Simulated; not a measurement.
Reactions of C$_{3}$H$_{8}$OSi, SMILES `C=C[SiH](C)O`.

Calculated with an electronic-structure code (gas phase, PBE0-D4/def2-TZVP geometries, no zero-point term in ΔE). CBS: MP2 limit from def2 TZ/QZ plus the TZ coupled-cluster correction, frozen cores. This one scheme is used for every species. Functionals use def2-TZVPP. def2 core potentials past Kr. For Ge, Sn, Te outer-core shells are correlated without core-valence functions, which leaves a few kJ/mol of doubt a bond. Scalar relativity is left out up to krypton. Each species was taken in one conformer, which may not be the lowest.

| reaction | CCSD(T)/CBS(def2) (kJ/mol) |
| --- | --- |
| `C=C[SiH](C)O` + `F[CH2][SnH3]` → `C=C[Si](C)(O)F` + `[CH3][SnH3]` | -286 |
| `C=C[SiH](C)O` + H₂S → `C[SiH](O)S` + `C=C` | -69 |
| `C=C[SiH](C)O` + `BCCBO` → `C=C[SiH](O)O` + `BCCBC` | 22 |
| `C=C[SiH](C)O` → `C1C[SiH2]CO1` | 173 |
| `C=C[SiH](C)O` + `CCCCS` → `CCCCSC` + `C=C[SiH2]O` | ? |
| `C=C[SiH](C)O` + `O[SiH](O)F` → `C[Si@H](O)O[Si@@H](O)F` + `C=C` | ? |
| `C=C[SiH](C)O` + `[OH][GeH3]` → `C[SiH](O)[GeH2][OH]` + `C=C` | 0 |
| `C=C[SiH](C)O` + `[SiH3][TeH]` → `C=C[Te][SiH3]` + `C[SiH2]O` | 37 |
| `C=C[SiH](C)O` + H–F → `C[SiH](O)F` + `C=C` | -153 |
| `C=C[SiH](C)O` + `CCO[Si](O)(O)O` → `C[SiH](O)[Si](O)(O)O` + `C=COCC` | ? |

Question: Fill in the missing values. (Estimate.)

Answer: Computed: `C=C[SiH](C)O` + `CCCCS` → `CCCCSC` + `C=C[SiH2]O`: +53.2 kJ/mol; `C=C[SiH](C)O` + `O[SiH](O)F` → `C[Si@H](O)O[Si@@H](O)F` + `C=C`: -135.5 kJ/mol; `C=C[SiH](C)O` + `CCO[Si](O)(O)O` → `C[SiH](O)[Si](O)(O)O` + `C=COCC`: +186.0 kJ/mol.

Largest T1 diagnostic: 0.013, for `F[CH2][SnH3]`.

Wall-clock times of runs on species here (2 to 18 atoms): PBE0-D4/def2-TZVPP single point (26 runs), 0.15 to 11 s each on 2 to 4 threads, plus one NVIDIA H100 GPU for 6 of the runs; PBE0-D4/def2-TZVP vibrational analysis (19 runs), 1.2 s to 5.1 min each on 2 to 4 threads. They ran on various AMD EPYC, Arm Neoverse and Intel Xeon processors (where recorded). Some hosts and some GPUs were shared, so the times are rough. The program was a development build.
